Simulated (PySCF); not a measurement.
Match each property card to its molecule.

Structures:
1. `C#C[SiH2]OC`
2. `O[CH]/C=C\C(F)(F)F` [radical]
3. `OCCBr`
4. `CC1=NC=CN1`

Card P (geometry PBE0-D3(BJ)/def2-SVP):
* Rotational constants A, B, C: 11.975, 2.387, 2.108 GHz
* Static isotropic polarisability (B3LYP/def2-SVPD): 53.8 au
* Lowest singlet excitation (TDDFT B3LYP/def2-SVPD): 6.07 eV (204 nm, f = 0.001)
* Dipole moment (B3LYP/def2-SVPD): 1.63 D
* Strongest line among the 6 lowest singlet transitions (TDDFT B3LYP/def2-SVPD): S6 at 7.58 eV (164 nm, f = 0.080)

Card Q (geometry PBE0-D3(BJ)/def2-SVP):
- Rotational constants A, B, C: 8.939, 3.622, 2.620 GHz
- Static isotropic polarisability (CAM-B3LYP/def2-SVPD): 59.7 au
- Lowest singlet excitation (TDDFT CAM-B3LYP/def2-SVPD): 5.94 eV (209 nm, f = 0.006)
- Dipole moment (CAM-B3LYP/def2-SVPD): 3.69 D
- Point group: Cs
- Strongest line among the 6 lowest singlet transitions (TDDFT CAM-B3LYP/def2-SVPD): S2 at 6.48 eV (191 nm, f = 0.213)
- HOMO energy (CAM-B3LYP/def2-SVPD): -7.68 eV

Card R (geometry PBE0-D3(BJ)/def2-SVP):
* Rotational constants A, B, C: 4.572, 1.112, 1.058 GHz
* Isotropic g value (unrestricted B3LYP/IGLO-III on C F O, pcH-1 on H, mean-field spin–orbit): 2.00300
* Largest isotropic hyperfine couplings (means over sets of like nuclei) (unrestricted B3LYP/IGLO-III on C F O, pcH-1 on H): 13C +51.7, 1H -44.1, 13C +40.0, 13C -40.0, 19F +37.1 (×3) MHz
* Dipole moment (PBE0-D3(BJ)/def2-SVP): 3.54 D

Card S (geometry GFN2-xTB):
* Rotational constants A, B, C: 7.491, 2.449, 1.952 GHz
* Static isotropic polarisability (wB97X-D/def2-SVPD): 62.7 au
* Lowest singlet excitation (TDDFT wB97X-D/def2-SVPD): 6.00 eV (207 nm, f = 0.001)
* Dipole moment (wB97X-D/def2-SVPD): 1.29 D
* Lowest triplet excitation (Tamm–Dancoff) (TDA wB97X-D/def2-SVPD): 5.14 eV
* Isotropic shieldings of nuclei other than C and H, by class (GIAO PBE0/pcSseg-1): 333 (1 O), 399 (1 Si) ppm
* HOMO energy (wB97X-D/def2-SVPD): -10.12 eV

Species are written as SMILES; each is one conformer at its optimised geometry, gas phase, non-relativistic unless stated; the electronic structure was computed with PySCF and density fitting. Hyperfine couplings of like nuclei are means over topologically equivalent atoms, whose single values can differ widely in one geometry; on GFN2-xTB geometries they can lie far from the values at a DFT minimum. NMR classes are plain means over equivalent atoms (diastereotopic ones count apart unless rotation or inversion swaps them), as if these changed places fast.

Task: Which card belongs to which structure?

Result: P = 3, Q = 4, R = 2, S = 1. What ties each card to its structure:
- 1 (card S), C3H6OSi, monoisotopic mass 86.0 u, 5 heavy atoms: an asymmetric top with C = 1.952 GHz; polarisability 62.7 au for 46 electrons; dipole 1.29 D.
- 2 (card R), C4H4F3O, monoisotopic mass 125.0 u, 8 heavy atoms: an asymmetric top with C = 1.058 GHz, the lowest such constant on the cards; dipole 3.54 D; an open shell with its largest isotropic coupling to 13C.
- 3 (card P), C2H5BrO, monoisotopic mass 124.0 u, 4 heavy atoms: an asymmetric top with C = 2.108 GHz; polarisability 53.8 au for 60 electrons; dipole 1.63 D.
- 4 (card Q), C4H6N2, monoisotopic mass 82.1 u, 6 heavy atoms: point group Cs; an asymmetric top with C = 2.620 GHz, the highest such constant on the cards; polarisability 59.7 au for 44 electrons; dipole 3.69 D.

Time and hardware: 8 timed runs behind this (inputs of 9 to 12 atoms) took 7.5 s to 1.8 min of wall time each (median 27 s), on one thread (processor not recorded). For example: PBE0/pcSseg-1 NMR shielding (11 atoms), 7.5 s; TDDFT wB97X-D/def2-SVPD (11 atoms), 16 s; TDDFT B3LYP/def2-SVPD (9 atoms), 18 s; PBE0-D3(BJ)/def2-SVP geometry optimisation (3 runs, 9 to 12 atoms), 24 s to 1.7 min each; TDDFT CAM-B3LYP/def2-SVPD (12 atoms), 30 s. The times give a sense of scale, and aren't a controlled comparison.
